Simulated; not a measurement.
Values are calculated unless marked as measured or tabulated.
Species: the seaborgium ion Sg89+. Configuration: [Ne] 3s2 3p5.

Code: a radial shooting solver on a logarithmic mesh with Libxc functionals. Model: scalar-relativistic Kohn-Sham, PBE, spin-unpolarised, spherical densities, finite nucleus; Fermi nuclear charge, rms radius 5.97 fm (estimated from 0.836 A^(1/3) + 0.57 fm).

Energy parts (eV):
| part | energy |
|---|---|
| total | -799375.24 |
| kinetic | 1081720.74 |
| electron-nucleus | -1933839.31 |
| Hartree | 60473.64 |
| exchange-correlation | -7730.31 |

Orbitals (lengths in bohr, moments of r in powers of bohr; r(90%) holds 90 % of the orbital's charge):
\begin{tabular}{lrrrr}
orbital & occ. & eigenvalue (eV) & r(90%) & <1/r> \\ \hline
1s & 2 & -174565.3 & 0.0205 & 163.2 \\
2s & 2 & -41461.05 & 0.0713 & 38.84 \\
2p & 6 & -34220.60 & 0.0725 & 29.33 \\
3s & 2 & -16289.51 & 0.165 & 14.86 \\
3p & 5 & -14240.65 & 0.175 & 12.23 \\
3d & 0 & -13088.41 & 0.162 & 11.13 \\
4s & 0 & -8506.753 & 0.303 & 7.576 \\
\end{tabular}

The highest occupied level is 3p at -14240.7 eV. Summed over all electrons, <r^2> = 0.1291 bohr^2, which gives a Langevin (diamagnetic) susceptibility term of -0.102 x 10^-6 cm^3/mol.

Time and hardware: the run behind this needed 0.07 s of wall time on one thread (processor not recorded).
